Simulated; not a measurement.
Program: an electronic-structure code.

The input (input.yaml):

```yaml
crystal:
  periodic: [false, false, false]
  atoms:
    - { symbol: B, position_ang: [0.1275, -2.3181, 0.0302] }
    - { symbol: Si, position_ang: [0.9114, -0.6525, 0.6749] }
    - { symbol: C, position_ang: [1.636, 0.3291, -0.7537] }
    - { symbol: C, position_ang: [0.6864, 0.8337, -1.7231] }
    - { symbol: Si, position_ang: [-0.5809, 0.5653, 1.7824] }
    - { symbol: Al, position_ang: [-2.6273, 0.6829, 0.6186] }
    - { symbol: H, position_ang: [-0.8011, -2.203, -0.7309] }
    - { symbol: H, position_ang: [0.5081, -3.3094, 0.375] }
    - { symbol: H, position_ang: [1.9993, -1.0051, 1.6428] }
    - { symbol: H, position_ang: [2.2209, 1.1973, -0.2965] }
    - { symbol: H, position_ang: [2.3809, -0.3246, -1.2528] }
    - { symbol: H, position_ang: [1.1284, 1.3466, -2.551] }
    - { symbol: H, position_ang: [-0.1149, 1.573, -1.2372] }
    - { symbol: H, position_ang: [-0.0052, -0.015, -2.1032] }
    - { symbol: H, position_ang: [-0.0539, 1.9137, 2.0033] }
    - { symbol: H, position_ang: [-0.8222, -0.021, 3.1249] }
    - { symbol: H, position_ang: [-3.9466, 0.1175, 1.2856] }
    - { symbol: H, position_ang: [-2.6843, 1.3007, -0.8374] }
magnetization:
  spin_polarized: true
  initial_magnetization: 1
basis:
  gaussian: { orbitals: STO-3G }
hamiltonian:
  xc: pbe0
neb:
  order_check: false
  images: 7
  f_tol: 0.03
  max_iterations: 8
  final_atoms:
    - { symbol: B, position_ang: [0.1275, -2.3181, 0.0302] }
    - { symbol: Si, position_ang: [0.9114, -0.6525, 0.6749] }
    - { symbol: C, position_ang: [1.636, 0.3291, -0.7537] }
    - { symbol: C, position_ang: [0.6864, 0.8337, -1.7231] }
    - { symbol: Si, position_ang: [-0.5809, 0.5653, 1.7824] }
    - { symbol: Al, position_ang: [-2.6273, 0.6829, 0.6186] }
    - { symbol: H, position_ang: [-0.8011, -2.203, -0.7309] }
    - { symbol: H, position_ang: [0.5081, -3.3094, 0.375] }
    - { symbol: H, position_ang: [1.9993, -1.0051, 1.6428] }
    - { symbol: H, position_ang: [2.2209, 1.1973, -0.2965] }
    - { symbol: H, position_ang: [2.3809, -0.3246, -1.2528] }
    - { symbol: H, position_ang: [1.1284, 1.3466, -2.551] }
    - { symbol: H, position_ang: [-0.1149, 1.573, -1.2372] }
    - { symbol: H, position_ang: [-0.0052, -0.015, -2.1032] }
    - { symbol: H, position_ang: [-0.0539, 1.9137, 2.0033] }
    - { symbol: H, position_ang: [-2.13565, 1.82738, 1.52416] }
    - { symbol: H, position_ang: [-3.9466, 0.1175, 1.2856] }
    - { symbol: H, position_ang: [-2.6843, 1.3007, -0.8374] }
  initial_path:
    images:
      - { positions_ang: [[0.1275, -2.3181, 0.0302], [0.9114, -0.6525, 0.6749], [1.636, 0.3291, -0.7537], [0.6864, 0.8337, -1.7231], [-0.5809, 0.5653, 1.7824], [-2.6273, 0.6829, 0.6186], [-0.8011, -2.203, -0.7309], [0.5081, -3.3094, 0.375], [1.9993, -1.0051, 1.6428], [2.2209, 1.1973, -0.2965], [2.3809, -0.3246, -1.2528], [1.1284, 1.3466, -2.551], [-0.1149, 1.573, -1.2372], [-0.0052, -0.015, -2.1032], [-0.0539, 1.9137, 2.0033], [-0.8222, -0.021, 3.1249], [-3.9466, 0.1175, 1.2856], [-2.6843, 1.3007, -0.8374]] }
      - { positions_ang: [[0.14857415, -2.33330986, 0.013353], [0.94026066, -0.67413953, 0.6647414], [1.64553774, 0.32268158, -0.7623506], [0.68336842, 0.83648031, -1.71345899], [-0.53725033, 0.53067807, 1.80393133], [-2.59829864, 0.65869508, 0.6689208], [-0.78975775, -2.21107453, -0.73390836], [0.53384085, -3.32767052, 0.34262269], [2.04062271, -1.03584395, 1.61411632], [2.23603091, 1.18641336, -0.30405054], [2.38377511, -0.32508652, -1.27777684], [1.1141773, 1.35823124, -2.54135859], [-0.11144545, 1.56992142, -1.20959157], [-0.01277726, -0.00864333, -2.09309629], [-0.00787412, 1.87691474, 2.03183063], [-1.12345941, 0.20998518, 2.98004635], [-3.9082084, 0.08541888, 1.34699943], [-2.67461647, 1.29144837, -0.77907019]] }
      - { positions_ang: [[0.1696483, -2.34851972, -0.00349399], [0.96912131, -0.69577906, 0.65458281], [1.65507549, 0.31626317, -0.7710012], [0.68033683, 0.83926063, -1.70381797], [-0.49360066, 0.49605615, 1.82546266], [-2.56929728, 0.63449015, 0.71924161], [-0.77841551, -2.21914906, -0.73691673], [0.5595817, -3.34594105, 0.31024537], [2.08194542, -1.06658789, 1.58543264], [2.25116182, 1.17552673, -0.31160107], [2.38665022, -0.32557304, -1.30275369], [1.0999546, 1.36986249, -2.53171718], [-0.1079909, 1.56684283, -1.18198314], [-0.02035452, -0.00228666, -2.08299258], [0.03815176, 1.84012947, 2.06036127], [-1.42471882, 0.44097035, 2.83519271], [-3.86981681, 0.05333776, 1.40839887], [-2.66493294, 1.28219675, -0.72074038]] }
      - { positions_ang: [[0.19072245, -2.36372958, -0.02034099], [0.99798197, -0.7174186, 0.64442421], [1.66461323, 0.30984475, -0.77965179], [0.67730525, 0.84204094, -1.69417696], [-0.44995098, 0.46143422, 1.84699398], [-2.54029593, 0.61028523, 0.76956241], [-0.76707326, -2.22722359, -0.73992509], [0.58532254, -3.36421157, 0.27786806], [2.12326812, -1.09733184, 1.55674896], [2.26629273, 1.16464009, -0.31915161], [2.38952532, -0.32605956, -1.32773053], [1.0857319, 1.38149373, -2.52207577], [-0.10453635, 1.56376425, -1.1543747], [-0.02793178, 0.00407001, -2.07288887], [0.08417764, 1.80334421, 2.0888919], [-1.72597822, 0.67195553, 2.69033906], [-3.83142521, 0.02125665, 1.4697983], [-2.65524941, 1.27294512, -0.66241057]] }
      - { positions_ang: [[0.2117966, -2.37893944, -0.03718798], [1.02684262, -0.73905813, 0.63426561], [1.67415098, 0.30342633, -0.78830239], [0.67427367, 0.84482125, -1.68453595], [-0.40630131, 0.42681229, 1.86852531], [-2.51129457, 0.5860803, 0.81988322], [-0.75573102, -2.23529812, -0.74293345], [0.61106339, -3.38248209, 0.24549074], [2.16459083, -1.12807578, 1.52806529], [2.28142364, 1.15375346, -0.32670215], [2.39240043, -0.32654609, -1.35270737], [1.07150919, 1.39312498, -2.51243436], [-0.10108181, 1.56068567, -1.12676627], [-0.03550904, 0.01042668, -2.06278516], [0.13020352, 1.76655895, 2.11742254], [-2.02723763, 0.90294071, 2.54548541], [-3.79303362, -0.01082447, 1.53119774], [-2.64556588, 1.2636935, -0.60408076]] }
      - { positions_ang: [[0.19072245, -2.36372958, -0.02034099], [0.99798197, -0.7174186, 0.64442421], [1.66461323, 0.30984475, -0.77965179], [0.67730525, 0.84204094, -1.69417696], [-0.44995098, 0.46143422, 1.84699398], [-2.54029593, 0.61028523, 0.76956241], [-0.76707326, -2.22722359, -0.73992509], [0.58532254, -3.36421157, 0.27786806], [2.12326812, -1.09733184, 1.55674896], [2.26629273, 1.16464009, -0.31915161], [2.38952532, -0.32605956, -1.32773053], [1.0857319, 1.38149373, -2.52207577], [-0.10453635, 1.56376425, -1.1543747], [-0.02793178, 0.00407001, -2.07288887], [0.08417764, 1.80334421, 2.0888919], [-2.05434072, 1.13405053, 2.29015406], [-3.83142521, 0.02125665, 1.4697983], [-2.65524941, 1.27294512, -0.66241057]] }
      - { positions_ang: [[0.1696483, -2.34851972, -0.00349399], [0.96912131, -0.69577906, 0.65458281], [1.65507549, 0.31626317, -0.7710012], [0.68033683, 0.83926063, -1.70381797], [-0.49360066, 0.49605615, 1.82546266], [-2.56929728, 0.63449015, 0.71924161], [-0.77841551, -2.21914906, -0.73691673], [0.5595817, -3.34594105, 0.31024537], [2.08194542, -1.06658789, 1.58543264], [2.25116182, 1.17552673, -0.31160107], [2.38665022, -0.32557304, -1.30275369], [1.0999546, 1.36986249, -2.53171718], [-0.1079909, 1.56684283, -1.18198314], [-0.02035452, -0.00228666, -2.08299258], [0.03815176, 1.84012947, 2.06036127], [-2.08144382, 1.36516035, 2.03482271], [-3.86981681, 0.05333776, 1.40839887], [-2.66493294, 1.28219675, -0.72074038]] }
      - { positions_ang: [[0.14857415, -2.33330986, 0.013353], [0.94026066, -0.67413953, 0.6647414], [1.64553774, 0.32268158, -0.7623506], [0.68336842, 0.83648031, -1.71345899], [-0.53725033, 0.53067807, 1.80393133], [-2.59829864, 0.65869508, 0.6689208], [-0.78975775, -2.21107453, -0.73390836], [0.53384085, -3.32767052, 0.34262269], [2.04062271, -1.03584395, 1.61411632], [2.23603091, 1.18641336, -0.30405054], [2.38377511, -0.32508652, -1.27777684], [1.1141773, 1.35823124, -2.54135859], [-0.11144545, 1.56992142, -1.20959157], [-0.01277726, -0.00864333, -2.09309629], [-0.00787412, 1.87691474, 2.03183063], [-2.10854691, 1.59627018, 1.77949135], [-3.9082084, 0.08541888, 1.34699943], [-2.67461647, 1.29144837, -0.77907019]] }
      - { positions_ang: [[0.1275, -2.3181, 0.0302], [0.9114, -0.6525, 0.6749], [1.636, 0.3291, -0.7537], [0.6864, 0.8337, -1.7231], [-0.5809, 0.5653, 1.7824], [-2.6273, 0.6829, 0.6186], [-0.8011, -2.203, -0.7309], [0.5081, -3.3094, 0.375], [1.9993, -1.0051, 1.6428], [2.2209, 1.1973, -0.2965], [2.3809, -0.3246, -1.2528], [1.1284, 1.3466, -2.551], [-0.1149, 1.573, -1.2372], [-0.0052, -0.015, -2.1032], [-0.0539, 1.9137, 2.0033], [-2.13565, 1.82738, 1.52416], [-3.9466, 0.1175, 1.2856], [-2.6843, 1.3007, -0.8374]] }
```

Run as:

```bash
$ dft run input.yaml --threads 1 --pin off --max-ram 2048MiB --backend cpu --events-out ev --progress --plain --runs-dir out
```

Problem. What happens when this is run?

Solution. The input was rejected before any iteration.

```
Error: a molecule whose nuclei and cores have a total charge of 70 cannot have a net charge of 0 together with 1 unpaired electrons
```

The PBE0/STO-3G path search behind this (18 atoms in its input) lasted 0.02 s of wall time on one thread of AMD EPYC 9R45 (Zen 5), with a peak memory of 0.056 GiB. The host was shared, so the time is rough. The program was a development build.
